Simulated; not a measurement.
Species: the plutonium ion Pu69+. Configuration: [Ar] 3d7.

All-electron calculation, Dirac Kohn-Sham, exchange-only PBE, spin-unpolarised, spherical densities, finite nucleus; open shells fill j = l - 1/2 first; Fermi nuclear charge, rms radius 5.8948 fm. Program: a radial shooting solver on a logarithmic mesh with Libxc functionals.

Energy parts (eV):
total: -675426.68
kinetic: 860671.00
electron-nucleus: -1615271.86
Hartree: 87482.22
exchange: -8308.04

Orbitals (lengths in bohr, moments of r in powers of bohr; <r^-3> diverges for s and p1/2; r(90%) holds 90 % of the orbital's charge):
orbital,occ.,eigenvalue (eV),r(90%),<r^-3>
1s1/2,2,-126909.1,0.0245,-
2s1/2,2,-27860.04,0.0863,-
2p1/2,2,-27119.54,0.0745,-
2p3/2,4,-22822.14,0.0882,38610
3s1/2,2,-10350.04,0.203,-
3p1/2,2,-10033.28,0.195,-
3p3/2,4,-8958.401,0.217,10550
3d3/2,4,-8491.643,0.192,1900
3d5/2,3,-8268.429,0.198,1447

The highest occupied level is 3d5/2 at -8268.4 eV. The electron density at the nucleus is 7.177e+06 e/bohr^3. For comparison, the ionisation energy in NIST's Atomic Spectra Database is 8360 eV (theoretical). In exact Kohn-Sham theory the highest level is minus the ionisation energy; the functional's error, spin-orbit coupling or QED terms that a run lacks, the filling of open shells and the uncertainty of a tabulated value can all part the two. Summed over all electrons, <r^2> = 0.3394 bohr^2, which gives a Langevin (diamagnetic) susceptibility term of -0.269 x 10^-6 cm^3/mol. The density falls to 0.001 e/bohr^3 at r = 0.49 bohr.

Beside tabulated values, note that spin-unpolarised runs miss the spin-polarisation part of the exchange energy of open shells.

Time and hardware: the calculation behind this needed 0.09 s of wall time on one thread (processor not recorded).
